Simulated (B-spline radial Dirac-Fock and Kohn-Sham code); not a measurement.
Z = 85 (astatine), transition energy 462 keV. Calculated with an atomic code on a B-spline grid, using a Dirac-Hartree-Slater potential of the neutral atom with a Latter tail (no hole, which puts coefficients of high multipoles low close above an edge), finite nucleus with surface currents. Subshells that would emit electrons below 1 keV are left out.

Q: A pure transition shows α(K) = 0.140, L1/L2 = 9.25 and L1/L3 = 157. What is its multipolarity?
A. M1
B. M2
C. E3
D. E1
E. E4
F. E2
G. M4
H. M3

A: A. For comparison, α(K), L1/L2, L1/L3 are E1 0.0103, 6.26, 9.31; E2 0.0269, 0.900, 2.53; E3 0.0682, 0.392, 1.58; E4 0.168, 0.265, 1.25; M2 0.388, 6.67, 23.5; M3 0.882, 4.76, 5.58; M4 1.98, 3.65, 2.38.
